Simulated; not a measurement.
Computed order of ionisation of livermorium. At each step one electron was removed from each of the four highest sub-shells of the ion before, moves of one valence electron (up to charge 6) and the configuration listed by NIST were tried, and the lowest configuration was kept. All-electron calculation, Dirac Kohn-Sham, relativistic LDA (MacDonald-Vosko exchange, VWN5 correlation), spin-unpolarised, spherical densities, finite nucleus; Fermi nuclear charge, rms radius of each element as measured or else 0.836 A^(1/3) + 0.57 fm. Program: a radial shooting solver on a logarithmic mesh with Libxc functionals. Sub-shells are occupied by j as written (lower j first in brackets).

| species | lowest configuration found | margin to the next tried (eV) | IE (eV) |
|---|---|---|---|
| Lv | [Rn] 5f14 6d10 7s2 7p(1/2: 2, 3/2: 2) | - | 6.875 |
| Lv+ | [Rn] 5f14 6d10 7s2 7p(1/2: 2, 3/2: 1) | 7.011 | 13.595 |
| Lv2+ | [Rn] 5f14 6d10 7s2 7p(1/2: 2, 3/2: 0) | 7.863 | 29.780 |
| Lv3+ | [Rn] 5f14 6d10 7s2 7p(1/2: 1, 3/2: 0) | 11.408 | 39.848 |
| Lv4+ | [Rn] 5f14 6d10 7s2 | 11.934 | 62.826 |
| Lv5+ | [Rn] 5f14 6d10 7s1 | 5.916 | 74.826 |
| Lv6+ | [Rn] 5f14 6d10 | 7.101 | 95.512 |
| Lv7+ | [Rn] 5f14 6d(3/2: 4, 5/2: 5) | 6.426 | 111.44 |
| Lv8+ | [Rn] 5f14 6d(3/2: 4, 5/2: 4) | 6.724 | 127.86 |
| Lv9+ | [Rn] 5f14 6d(3/2: 4, 5/2: 3) | 7.028 | 144.72 |
| Lv10+ | [Rn] 5f14 6d(3/2: 4, 5/2: 2) | 7.337 | 162.01 |
| Lv11+ | [Rn] 5f14 6d(3/2: 4, 5/2: 1) | 7.651 | 179.70 |
| Lv12+ | [Rn] 5f14 6d(3/2: 4, 5/2: 0) | 7.972 | 206.06 |
| Lv13+ | [Rn] 5f14 6d(3/2: 3, 5/2: 0) | 59.448 | 225.16 |

Spin polarisation and multiplet splitting are left out, so open shells lie too high by an amount that depends on their filling.

Cost: 15 timed runs behind this needed 0.26 to 5.5 s of wall time each (median 0.27 s), on one thread (processor not recorded).
